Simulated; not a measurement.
Consider the formal exchange of groups at a B–C bond: `BCCO` + `CO[SiH3]` → `B[SiH2]OC` + `CCO`.

Calculated with an electronic-structure code (gas phase, PBE0-D4/def2-TZVP geometries, no zero-point term in ΔE). CCSD(T)/CBS is the MP2 limit (def2-TZVPP, def2-QZVPP) plus CCSD(T) − MP2 in def2-TZVPP, frozen cores. One conformer a species, not always the lowest.

| species | CCSD(T)/CBS(def2) energy (Eh) |
| --- | --- |
| `BCCO` | -180.25388 |
| `CO[SiH3]` | -405.93001 |
| `B[SiH2]OC` | -431.29232 |
| `CCO` | -154.88256 |

Question: Work out ΔE.

Answer: ΔE = (-431.29232) + (-154.88256) − (-180.25388) − (-405.93001) = 0.00901 Eh = +23.7 kJ/mol.

Largest T1 diagnostic among the species: 0.011.

From BLYP to BHLYP (50 % exact exchange), in def2-TZVPP and without D4, ΔE moves by +4.7 kJ/mol. Leaving LDA and LC-ωPBE aside and taking each functional with its dispersion term where it has one, the values, not all of them listed here, spread over 9.8 kJ/mol, from revPBE-D4 to ωB97M-V. LDA lies +6.9 kJ/mol from PBE without D4.

Wall times of runs on species here: PBE0-D4/def2-TZVP vibrational analysis (4 runs), 63 s to 2.2 min each. They ran on 2 threads of Arm Neoverse V2 or Intel Xeon 6975P-C (where recorded). Some shared hosts; development build.
